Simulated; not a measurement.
Results of a calculation; reference values are marked as such.
Q: Isoelectronic series with 54 electrons, each ion in its NIST ground configuration. Level of theory: Dirac Kohn-Sham, LDA (Slater exchange, Perdew-Wang correlation), spin-unpolarised, spherical densities, point nucleus; open shells fill j = l - 1/2 first (a radial shooting solver on a logarithmic mesh with Libxc functionals). Total energies (hartree) and mean radii <r> (bohr):

ion,configuration,E (hartree),4d5/2,4d3/2
Xe,[Xe],-7444.32592,0.8826,0.8715
Pr5+,[Xe],-9230.8395,0.7133,0.7042
Gd10+,[Kr] 4d10 4f5 5s2 5p1,-11244.6239,0.6273,0.6178
W20+,[Kr] 4d10 4f8,-15999.2915,0.4867,0.4777
Au25+,[Kr] 4d10 4f8,-18759.8945,0.4344,0.4255
Po30+,[Kr] 4d10 4f8,-21794.4914,0.3922,0.3834
Ac35+,[Kr] 4d10 4f8,-25122.1189,0.3575,0.3487
Pu40+,[Kr] 4d10 4f8,-28766.8647,0.3284,0.3195
Es45+,[Kr] 4d10 4f8,-32759.8371,0.3037,0.2946

Estimate the row of Tm15+ ([Kr] 4d10 4f8).

A: E (hartree) -13497.4505; 4d5/2 0.5533; 4d3/2 0.5439.

Timing: 10 timed runs behind this needed 0.11 to 0.14 s of wall time each (median 0.12 s), on one thread (processor not recorded).
